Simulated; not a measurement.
Calculated with an electronic-structure code (gas phase, PBE0-D4/def2-TZVP geometries, no zero-point term in ΔE). CCSD(T)/CBS is the MP2 limit (def2-TZVPP, def2-QZVPP) plus CCSD(T) − MP2 in def2-TZVPP, frozen cores. This one scheme is used for every species. Double bonds are as drawn, so ΔE can hold a change between cis and trans. One conformer a species, not always the lowest. Close contacts that the SMILES don't draw, and that count in the energies: Cl···B 2.22 Å in `B[SiH2]CCl`.

Reaction (formal exchange of groups at a B–Si bond): `B[SiH2]CCl` + `C/C(Cl)=C/F` → `B/C(C)=C/F` + `ClC[SiH2]Cl`

```tsv
level	ΔE (kcal/mol)
HF/def2-TZVPP	-64.9
HF/def2-QZVPP	-65.2
```

Task: What does CCSD(T)/CBS give? (Estimate.)

Result: Computed: -53.6 kcal/mol. The listed levels differ from it by -11.3, -11.6 kcal/mol.

Largest T1 diagnostic among the species: 0.012.

In def2-TZVPP, CCSD(T) changes the Hartree–Fock value by +11.9 kcal/mol (the triples alone add +1.8 kcal/mol) and MP2 changes it by +10.1 kcal/mol. From PBE to PBE0 (25 % exact exchange), in def2-TZVPP and without D4, ΔE moves by −2.5 kcal/mol. The D4 term adds +1.1 kcal/mol with B3LYP and +0.5 kcal/mol with PBE0; it sums over pairs of atoms, weighted by their polarisabilities, and B3LYP, whose exchange is more repulsive, gets the larger term.

B3LYP here is the variant with VWN-RPA as its local correlation; programs differ in this.

CCSD(T)/CBS has its own doubt, a few kJ/mol and more with outer-core shells, so smaller differences from it don't rank the levels.

Wall-clock times of runs on species here (8 to 11 atoms): PBE0-D4/def2-TZVPP single point (4 runs), 1.7 to 7.5 s each; PBE0-D4/def2-TZVP vibrational analysis (3 runs), 93 s to 4 min each. They ran on 2 to 4 threads of various AMD EPYC, Arm Neoverse and Intel Xeon processors (where recorded). Some hosts were shared with other jobs. The program was a development build.
